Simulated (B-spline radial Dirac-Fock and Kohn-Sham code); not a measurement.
Pa: photoemission with Ag Lα (2984.4 eV) photons

System: the Pa atom, configuration [Rn] 5f3 7s2 (not the ground configuration).

Method: Dirac-Hartree-Slater photoionisation with all multipoles and Dirac-Fock thresholds. Computed with a radial finite-basis atomic code. The asymmetry parameter β is from the dipole term alone. Kinetic energies are from the vacuum level. Open shells are spread statistically over j, without multiplet splitting.

The last column is dσ/dΩ = σ/(4π) · [1 + β P₂(cos θ)] at θ = 90° from the polarisation vector of linearly polarised light.

```
subshell  electrons  binding (eV)  kinetic (eV)  σ (kb)     β  dσ/dΩ (kb/sr)
      4s          2        1391.8        1592.6    11.6  1.73          0.126
   4p1/2          2        1229.2        1755.2    13.9  1.53          0.259
   4p3/2          4        1012.1        1972.3    38.2  1.49          0.770
   4d3/2          4         751.7        2232.7    47.2  1.26           1.39
   4d5/2          6         711.6        2272.8       ?     ?              ?
   4f5/2          6         367.6        2616.8    32.8  1.07           1.21
   4f7/2          8         357.7        2626.7    40.9  1.06           1.53
      5s          2         312.8        2671.6    3.38  1.77         0.0311
   5p1/2          2         248.3        2736.1    3.75  1.68         0.0481
   5p3/2          4         198.6        2785.8    9.21  1.62          0.140
   5d3/2          4         101.4        2883.0    8.57  1.38          0.212
   5d5/2          6         93.99        2890.4    11.8  1.41          0.277
   5f5/2       1.29          2.04        2982.4   0.511  1.10         0.0182
   5f7/2       1.71          1.50        2982.9   0.613  1.08         0.0224
      6s          2         50.10        2934.3   0.697  1.78        0.00618
   6p1/2          2         29.99        2954.4   0.649  1.70        0.00778
   6p3/2          4         21.94        2962.5    1.43  1.64         0.0206
      7s          2          4.74        2979.7  0.0644  1.78       0.000567
```

Question: What are σ and β for 4d5/2?

Answer: σ = 66.2 kb, the largest of all subshells and 23 % of the total, and β = 1.33, which gives dσ/dΩ = 1.75 kb/sr.
